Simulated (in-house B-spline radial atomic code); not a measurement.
# Ionising Sg⁶⁺ with different functionals

Computed with an all-electron radial atomic-structure program (B-spline basis): four-component Dirac-Coulomb Hamiltonian, Fermi nucleus of rms radius 5.96664 fm, spin-restricted, spherical fractional occupations for the functionals, and exact exchange of hybrids averaged over the configuration. The ionisation energy is the difference of two self-consistent energies, [Rn] 5f14 → [Rn] 5f13, without Breit or QED terms; ε is the level of the shell that loses the electron (mean over j). The electron is taken from both j subshells in proportion to 2j + 1, so the result is a j average, not the step between ground levels.

```tsv
method	rung	ΔSCF (eV)	-ε(5f) (eV)
PBE0	global hybrid	?	?
BHandHLYP	global hybrid	108.32	104.55
wB97X	range-separated hybrid	?	?
CAM-B3LYP	range-separated hybrid	108.66	102.71
```

What does wB97X give?

ΔSCF 108.60 eV, and -ε(5f) = 103.68 eV.

What does PBE0 give?

ΔSCF 108.83 eV, and -ε(5f) = 101.52 eV.

Among the functionals, which spreads more, the ΔSCF values or the orbital energies?

The orbital energies: ΔSCF values span about 0.50 eV and the orbital energies 3.03 eV; here energy differences depend much less on the functional than eigenvalues do.

How do they compare with the NIST value?

NIST lists 109 eV ± 2 (tabulated theory, ground level to ground level). Errors run from -0.68 to -0.17 eV; all lie within about twice that uncertainty, so the table can't rank the methods.

Time and hardware: 4 timed runs behind this took 3.6 to 16 s of wall time each, on one thread (processor not recorded).
